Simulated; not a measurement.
Breaking the B1–I3 bond in BHI2 (SMILES IBI) (multiplicity 1 held, fragments rigid). Energies count from the point at 2.114 Å.
Geometry at that point (charge 0, multiplicity 1):
```csv
atom,x (Å),y (Å),z (Å)
B,-0.7042,-0.4270,-0.4638
H,-1.5832,-0.9600,-1.0428
I,-0.4043,1.6431,-0.7670
I,0.5006,-1.5847,0.8305
```

Restricted levels (R-, RO-) in cc, def2 and unpolarised 6-31G sets keep to the state of the molecule at rest. Unrestricted levels (U-) break spin symmetry where that is lower. Active spaces are followed from a long bond inwards. Curves can end on different states.

Correlated levels freeze the cores. Filled d and f shells under p-block atoms count as core.

The values were computed with an electronic-structure code.  In def2 rows elements past Kr take small-core potentials, without spin–orbit coupling.

| level | energy at R = 6.763 Å (eV) |
|---|---|
| U-r2SCAN/def2-TZVPP | 3.767 |
| R-B3LYP/def2-TZVPP | 4.653 |
| U-B3LYP/def2-TZVPP | 3.661 |
| U-wB97X-V/def2-TZVPP | 3.911 |
| U-SCS-MP2/def2-TZVPP | 3.847 |
| R-CCSD(T)/def2-TZVPP | 1.252 |
| CASSCF(6,4)/def2-TZVPP | ? |
| FIC-NEVPT4(SD) on CASSCF(6,4)/def2-TZVPP | 3.762 |
| FIC-MRCISD+Q on CASSCF(6,4)/def2-TZVPP | 3.735 |

The R-CCSD(T) value lies far below the NEVPT4 and MRCISD+Q ones because coupled cluster on a closed-shell reference breaks down and its curve turns over at so long a bond; this is a failure of the method, not the bond's true energy.

Question: Some entries are withheld; supply them.

Answer: 
- CASSCF(6,4)/def2-TZVPP, energy at R = 6.763 Å (eV): 3.125

Doubts at one or more of the structures used: a spin-contaminated determinant (U-r2SCAN/def2-TZVPP, U-B3LYP/def2-TZVPP, U-wB97X-V/def2-TZVPP, U-SCS-MP2/def2-TZVPP); a restricted determinant that unrestricted orbitals would lower (R-B3LYP/def2-TZVPP, R-CCSD(T)/def2-TZVPP); other coupled-cluster roots lie near (R-CCSD(T)/def2-TZVPP); T1 above 0.05 (R-CCSD(T)/def2-TZVPP); active orbitals that take no part (CASSCF(6,4)/def2-TZVPP, FIC-NEVPT4(SD) on CASSCF(6,4)/def2-TZVPP, FIC-MRCISD+Q on CASSCF(6,4)/def2-TZVPP).
